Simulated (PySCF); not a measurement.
# Computed properties of C3H5ClOSi, SMILES Cl[Si@@H]1C=COC1

C3H5ClOSi, SMILES Cl[Si@H]1COC=C1. Coordinates come from a r2SCAN-D4/def2-SVP optimisation. The structure was generated by enumeration; whether it is a known compound was not checked. One conformer was computed; it need not be the lowest. All values are computed for the isolated molecule unless a solvent is named; none is compared with measurement here.

**Structure.** All 27 harmonic modes at r2SCAN-D4/def2-SVP (PySCF) are real, so it is a minimum. With heavy atoms numbered as in [Cl:1][Si@@H:2]1[CH:3]=[CH:4][O:5][CH2:6]1, the shortest bond between them is C4–O5 at 1.344 Å and the longest Cl1–Si2 at 2.088 Å.

**Vibrations.** The strongest infrared lines (harmonic, unscaled, degenerate partners summed) lie at 1606 cm⁻¹ (193 km/mol, C 86 %, H 11 %), 860 cm⁻¹ (178 km/mol, H 82 %, Si 9 %), 2247 cm⁻¹ (117 km/mol, H 97 %). The softest mode is at 96 cm⁻¹ and the zero-point energy is 47.2 kcal/mol.

**Electronic structure.** B3LYP/def2-TZVP (PySCF) places the frontier levels at -6.87 and -0.63 eV, a gap of 6.24 eV, and gives a dipole moment of 1.53 D and a mean polarisability of 72.2 bohr³. PBE/def2-TZVP (PySCF) at the same geometry gives -5.93 and -1.38 eV, so its gap is 1.69 eV narrower. An orbital gap is neither the optical nor the fundamental gap.

**Excitations.** TDDFT-CAM-B3LYP/def2-SVPD (PySCF) has S1 at 5.92 eV (210 nm, f = 0.157, bright); the most intense of the 10 singlets computed lies at 5.92 eV (f = 0.16). T1 (TDA) is at 4.01 eV. TDDFT-PBE/def2-SVPD (PySCF) puts S1 at 5.31 eV. No vertical singlet excitation falls in the visible range (under 3.1 eV).

**NMR.** GIAO shifts at PBE0/pcSseg-1 (PySCF) (non-relativistic, atoms alike by connectivity averaged): ¹³C from 66.5 to 180.4 ppm against TMS; ¹H from 4.2 to 7.6 ppm against TMS; ²⁹Si at 16.8 ppm against TMS. Without spin–orbit terms, shifts of atoms bonded to Cl or Br come out too high.

**Solvation.** SMD-PBE0/def2-SVP (PySCF) gives -0.7 kcal/mol in water, -3.0 kcal/mol in n-hexane, -4.1 kcal/mol in chlorobenzene (1 M in both phases, gas-phase geometry); of these solvents chlorobenzene holds the molecule best.
